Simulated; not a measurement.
The numbers below are computed, except where a source is named.
Bh XVI, 92 electrons, occupied as [Rn] 5f6.

Code: a radial shooting solver on a logarithmic mesh with Libxc functionals. Model: scalar-relativistic Kohn-Sham, r2SCAN, spin-polarised, spherical densities, finite nucleus; open shells are filled with parallel spins first (spin-orbit coupling, left out, can overturn this in heavy ions); meta-GGA in the generalised Kohn-Sham scheme; Fermi nuclear charge, rms radius 5.97 fm (estimated from 0.836 A^(1/3) + 0.57 fm).

Energy parts (eV):
part                       energy
total                 -1126820.93
kinetic                1438032.32
electron-nucleus      -2925621.58
Hartree                 377399.92
exchange-correlation    -16631.60

Orbitals (lengths in bohr, moments of r in powers of bohr; r(90%) holds 90 % of the orbital's charge):
orbital  occ.  eigenvalue (eV)  r(90%)
1s up       1        -170360.5  0.0202
1s down     1        -170360.5  0.0202
2s up       1        -34221.74  0.0707
2s down     1        -34221.71  0.0707
2p up       3        -26592.85  0.0725
2p down     3        -26592.79  0.0725
3s up       1        -9311.545   0.172
3s down     1        -9309.131   0.172
3p up       3        -7255.932   0.187
3p down     3        -7253.248   0.187
3d up       5        -5879.188   0.177
3d down     5        -5877.092   0.177
4s up       1        -2828.313   0.355
4s down     1        -2827.256   0.355
4p up       3        -2159.073   0.396
4p down     3        -2158.517   0.396
4d up       5        -1631.895   0.418
4d down     5        -1631.074   0.418
4f up       7        -1126.124   0.413
4f down     7        -1124.147   0.413
5s up       1        -933.5559   0.693
5s down     1        -927.3168   0.691
5p up       3        -711.8360   0.791
5p down     3        -703.7165   0.789
5d up       5        -518.4790   0.894
5d down     5        -509.7704   0.896
5f up       6        -334.1407    1.06
5f down     0        -325.8742    1.07
6s up       1        -372.5246    1.31
6s down     1        -367.7110    1.32
6p up       3        -298.3741    1.51
6p down     3        -295.3832    1.52
6d up       0        -229.3640    1.75
6d down     0        -227.1698    1.76
7s up       0        -193.0881    2.25
7s down     0        -190.7812    2.26
7p up       0        -162.4227    2.58
7p down     0        -159.8426    2.61

The highest occupied level is 6p down at -295.38 eV. The configuration is held as typed, so some empty levels lie below it. For comparison, the ionisation energy in NIST's Atomic Spectra Database is 337 eV (theoretical). In exact Kohn-Sham theory the highest level is minus the ionisation energy, but local and semilocal functionals leave it too shallow, through self-interaction and a potential that decays too fast; potentials with the right tail come closer. The electron density at the nucleus is 2.566e+07 e/bohr^3 (large components only). Summed over all electrons, <r^2> = 23.58 bohr^2, which gives a Langevin (diamagnetic) susceptibility term of -18.7 x 10^-6 cm^3/mol.

Run time: the calculation behind this took 0.27 s on one thread (processor not recorded).
